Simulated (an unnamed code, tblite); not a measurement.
Cost and result up the ladder for AlMe2(OEt) (C4H11AlO) (17 atoms). Charge 0, multiplicity 1. Geometry: r2SCAN-D4/def2-SVP.

Cartesian coordinates in Å:
```
Al 1.056 0.164 -0.301
C 1.683 -0.864 -1.839
H 1.588 -0.274 -2.768
H 1.084 -1.777 -1.996
H 2.741 -1.164 -1.757
C 2.239 0.973 1.027
H 3.298 0.701 0.890
H 1.950 0.687 2.054
H 2.177 2.076 0.993
O -0.606 0.398 -0.126
C -1.974 0.517 0.061
C -2.531 -0.644 0.870
H -2.204 1.470 0.579
H -2.488 0.561 -0.920
H -3.618 -0.539 1.013
H -2.341 -1.600 0.356
H -2.055 -0.687 1.863
```

The unnamed code on 4 threads of Arm Neoverse V2 on a shared host; xTB runs through tblite. Times are rough, summed over both states, and most runs start from the orbitals of an earlier one. PBE0-D4/def2-TZVP serves as the yardstick here, not as an exact answer. Differences are given only for rows in sets of like size (and for xTB, whose basis is part of the method), since another set adds its own error. The other state is a doublet.

The xTB rows come from tblite. Correlated methods freeze 10 core orbitals. The rows differ in basis, and correlated rows in double-zeta sets carry the largest basis error. In CCSD on the charge 1 doublet the largest single amplitude is 0.48, so its Hartree–Fock determinant may place the open shell otherwise than the density functionals do.

Run but left out: HF/def2-SVP, HF/def2-TZVP, MP2/def2-SVP (charge +1 doublet: a determinant that CCSD turns far, T1 0.062).

Correlated methods converge slowly with the basis, most of all in double-zeta sets.

Raw xTB energies of ions are shifted by several eV.

```
                          level  functions  wall time  vertical IE (eV)  difference from PBE0-D4/def2-TZVP (eV)                        remarks
                       GFN2-xTB         40          –             12.70                                    3.76                              –
                       GFN1-xTB         51          –             13.53                                    4.59                              –
               PBE-D4/def2-TZVP        258        8 s              8.51                                   -0.44                              –
PBE0-D4/def2-TZVP (with forces)        258       16 s              8.94                                    0.00                              –
               CCSD(T)/def2-SVP        143    2.4 min              9.24                                       –  large T1 (0.062) (+1 doublet)
```

Wall times with 17 atoms in the input: PBE-D4/def2-TZVP single point in the unnamed code (2 runs), 2.5 to 5.5 s each on 4 threads; PBE0-D4/def2-TZVP single point in the unnamed code (2 runs), 6 to 9.5 s each on 4 threads; CCSD(T)/def2-SVP single point in the unnamed code (2 runs), 24 s to 2 min each on 4 threads. They ran on Arm Neoverse V2. The machines were shared, and the unnamed code was a development build.
